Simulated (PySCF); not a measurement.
Geometry:
```tsv
atom	x (Å)	y (Å)	z (Å)
In1	-0.823	-0.471	1.508
F2	-1.558	-2.261	1.555
F3	-0.863	0.888	2.884
Cl4	1.547	-0.563	0.670
In5	0.858	0.450	-1.529
F6	0.894	-0.914	-2.901
F7	1.593	2.240	-1.579
Cl8	-1.510	0.545	-0.692
```

Geometry: PBE0-D3(BJ)/def2-SVP; GIAO absolute shieldings from PySCF, gas phase, scalar relativity only through the core potential, averaged over equivalent atoms.

At KT2/pcSseg-1 (def2-TZVP on In) (216 basis functions, 55 s wall time on 1 thread of an Arm Neoverse V1, shared host):
| atoms | σ (ppm) |
| --- | --- |
| F2/F3/F6/F7 | 298.4 |
| Cl4/Cl8 | 798.8 |

What do these become at PBE0/pcSseg-1 (def2-TZVP on In)?

## Answers


```csv
atoms,σ at PBE0/pcSseg-1 (def2-TZVP on In),change
F2/F3/F6/F7,355.0,+56.6
Cl4/Cl8,862.7,+63.9
```

The largest change is at Cl4/Cl8 (chlorine bonded to 2 In). Cost: 216 basis functions, 78 s wall time on 1 thread of an Arm Neoverse V1, shared host.

In is described by an effective core potential, so it has no shielding of its own here; spin–orbit effects on the atoms bonded to it, which can be large, are absent, and the values of these neighbours are rough.
